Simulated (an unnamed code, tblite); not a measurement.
Series SiMe2X2: gap (eV) at several levels, gas phase, relaxed structures; the unnamed code, xTB through tblite. A dash marks a value that wasn't run or was left out as unsound. The structures are stationary points that may keep the symmetry of their start.

| species | state | geometry | GFN1-xTB | GFN2-xTB | PBE-D4/def2-SVP | PBE-D4/def2-TZVP | r2SCAN-D4/def2-TZVP | B3LYP-D4/6-31G |
| --- | --- | --- | --- | --- | --- | --- | --- | --- |
| SiF2Me2 (C2H6F2Si) | singlet | PBE0-D4/def2-SVP | 7.74 | 7.47 | 8.06 | 7.70 | 8.84 | 10.27 |
| Si(OH)2Me2 (C2H8O2Si) | singlet | PBE-D4/def2-SVP | 7.53 | 7.81 | 6.90 | 6.60 | 7.66 | 8.95 |
| Si(CCH)2Me2 (C6H8Si) | singlet | PBE0-D4/def2-SVP | 4.77 | 4.82 | 5.62 | 5.51 | 5.97 | 7.68 |
| Si(NCO)2Me2 (C4H6N2O2Si) | singlet | PBE-D4/def2-SVP | 5.21 | 4.94 | 6.38 | 6.30 | 6.91 | 8.19 |
| Si(OAc)2Me2 (C6H12O4Si) | singlet | r2SCAN-D4/def2-SVP | 4.71 | 4.67 | 5.11 | 5.12 | 5.74 | 7.34 |
| SiEt2Me2 (C6H16Si) | singlet | B3LYP-D4/def2-SVP | 7.11 | 6.93 | 6.97 | 6.50 | 7.45 | 9.23 |
| SiMe2(OiPr)2 (C8H20O2Si) | singlet | r2SCAN-D4/def2-SVP | 7.45 | 6.90 | 6.34 | 6.01 | 6.96 | – |
| Si(NMeEt)2Me2 (C8H22N2Si) | singlet | PBE-D4/def2-SVP | 6.35 | 6.00 | 4.99 | 4.69 | 5.51 | 7.00 |
| SiMe2(SiMe3)2 (C8H24Si3) | singlet | PBE-D4/def2-SVP | 3.94 | 4.10 | 5.38 | 5.06 | 5.55 | – |
| Si(tBu)2Me2 (C10H24Si) | singlet | PBE-D4/def2-SVP | 6.62 | 6.12 | 6.29 | 5.89 | 6.66 | 8.31 |

Over the 8 species that have every level, the mean is 6.26 at GFN1-xTB, 6.10 at GFN2-xTB, 6.29 at PBE-D4/def2-SVP, 6.04 at PBE-D4/def2-TZVP, 6.84 at r2SCAN-D4/def2-TZVP, 8.37 at B3LYP-D4/6-31G. Orbital gaps grow with the share of exact exchange and aren't one observable across functionals.

Run times: B3LYP-D4/def2-SVP relaxation in the unnamed code (23 atoms), 62 s on 4 threads. The times give a sense of scale. The hosts were shared, and the unnamed code was a development build.
